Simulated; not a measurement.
A nudged elastic band was laid between two geometries of C$_{2}$H$_{4}$Ge (7 atoms, charge 0, multiplicity 1).

Level of theory: RKS B3LYP-D4/def2-SVPD.

```json
{
  "movable images": "5",
  "climbing image": "yes",
  "spring": "5.0 eV/Å²",
  "optimiser": "quadratic models (default)",
  "start path": "through a guess of the saddle point",
  "force threshold": "0.05 eV/Å",
  "iteration limit": "60",
  "end points": "relaxed"
}
```

Image 0:

```xyz
7
Properties=species:S:1:pos:R:3
C -0.816 -1.846 0.130
C -0.321 -0.738 0.047
Ge 0.461 0.999 -0.082
H -1.253 -2.824 0.204
H 0.132 1.587 -1.462
H -0.124 1.887 1.026
H 1.982 0.868 0.091
```

Image 6:

```xyz
7
Properties=species:S:1:pos:R:3
C -0.434 -0.948 0.016
C -0.422 -0.034 -0.950
Ge 0.563 0.601 0.578
H -0.847 -1.947 0.171
H -0.821 0.070 -1.961
H -0.073 1.617 1.532
H 2.095 0.572 0.568
```

Q: Which bonds break or form, and what moves?

A: Bonds broken: Ge3–H5. Bonds formed: C1–Ge3, C2–H5.

Q: Give the energies along the band, and the barrier.

A: The forces met the threshold. The highest image is number 2 of 0 to 6, 245.2 kJ/mol above the first end and 194.5 kJ/mol above the last; the last end lies 50.8 kJ/mol above the first. Neighbouring images differ by up to 2.0 eV, so the band resolves the path poorly. A vibrational analysis at the climbing image gives one clearly imaginary mode, 852i cm⁻¹: a first-order saddle point. The orbitals stay closed-shell, which can raise the energy where a bond breaks towards radicals; this wasn't checked here.

```json
{"image": "0", "path coordinate (Å)": "0.00", "energy (kJ/mol)": "0.0", "Ge3–H5 (Å)": "1.54", "C1–Ge3 (Å)": "3.13", "C2–H5 (Å)": "2.81"}
{"image": "1", "path coordinate (Å)": "0.89", "energy (kJ/mol)": "49.7", "Ge3–H5 (Å)": "1.52", "C1–Ge3 (Å)": "3.08", "C2–H5 (Å)": "2.28"}
{"image": "2", "path coordinate (Å)": "1.78", "energy (kJ/mol)": "245.2", "Ge3–H5 (Å)": "1.67", "C1–Ge3 (Å)": "3.34", "C2–H5 (Å)": "1.34"}
{"image": "3", "path coordinate (Å)": "2.76", "energy (kJ/mol)": "171.7", "Ge3–H5 (Å)": "2.25", "C1–Ge3 (Å)": "3.88", "C2–H5 (Å)": "1.08"}
{"image": "4", "path coordinate (Å)": "3.74", "energy (kJ/mol)": "148.7", "Ge3–H5 (Å)": "2.68", "C1–Ge3 (Å)": "3.45", "C2–H5 (Å)": "1.07"}
{"image": "5", "path coordinate (Å)": "4.72", "energy (kJ/mol)": "113.0", "Ge3–H5 (Å)": "2.81", "C1–Ge3 (Å)": "2.60", "C2–H5 (Å)": "1.08"}
{"image": "6", "path coordinate (Å)": "5.70", "energy (kJ/mol)": "50.8", "Ge3–H5 (Å)": "2.94", "C1–Ge3 (Å)": "1.93", "C2–H5 (Å)": "1.09"}
```

Q: What is the geometry of the highest image?

A: 
```xyz
7
Properties=species:S:1:pos:R:3
C -0.783 -1.589 -0.051
C -0.226 -0.495 0.000
Ge 0.637 1.428 -0.174
H -1.258 -2.552 -0.061
H -0.282 0.343 -1.048
H -0.071 1.915 1.114
H 2.044 0.882 0.174
```

The run took 6 min on 2 threads of AMD EPYC 7R13 Processor (Zen 3), with other jobs on the host, peak memory 0.26 GiB.
